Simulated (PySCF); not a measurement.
CH4GeO

The system: CH4GeO, a germylene (divalent Ge1, bonded to 1 O + 1 H); neutral, singlet. The structure, one conformer, was relaxed in the gas phase by PBE0-D3(BJ)/def2-SVP. No frequency run checks that it is a minimum.

SMILES: C[O][GeH]

```xyz
7

Ge   -1.574   -0.560    1.272
O     0.084   -0.732    0.652
C     0.728    0.000   -0.350
H    -1.966    0.669    0.289
H     0.076    0.783   -0.781
H     1.049   -0.675   -1.162
H     1.633    0.482    0.058
```
Atom numbers follow the order of the file, from 1.

Shieldings: GIAO PBE0/pcSseg-2. Shifts are against computed references at the same level: C TMS (σ 184.1 ppm), H TMS (σ 31.24 ppm). Core levels by delta-SCF with SCAN, pcX-2 on the ionised atom and pcseg-1 elsewhere, spin-free X2C; from the vacuum level, for chosen atoms.

Problem. Give the NMR and core-level values of the distinct atoms.

Solution. 
```
   atoms   bonded to  σ (ppm)  δ (ppm)  core level (eV)
     Ge1   1 O + 1 H    508.4        -                -
      O2  1 C + 1 Ge     32.1        -        1s 537.83
      C3   1 O + 3 H    109.2     74.9        1s 292.21
      H4        1 Ge    22.42     8.83                -
H5 H6 H7         1 C    26.58     4.67                -
```

Values are those of this one static structure, with the three H of a rotating XH3 group averaged; atoms that internal rotation interchanges would show their mean in an NMR spectrum.

Problem. By CAM-B3LYP/def2-SVPD (TDDFT singlets, Tamm-Dancoff triplets, ionisation by delta-SCF), where does absorption start, and what does vertical ionisation take?

Solution. The lowest singlet lies at 3.29 eV (f 0.015), the strongest of the first 6 at 6.66 eV (f 0.207), the lowest triplet at 2.24 eV; vertical ionisation takes 9.38 eV.

Shieldings and excitations lack spin-orbit coupling, which matters at and next to atoms heavier than Zn.

The 3 runs behind this took 42 s in all, one thread each of Arm Neoverse V1 on a shared host, launched as `OMP_NUM_THREADS=1 python cluster_run.py task.json out`.
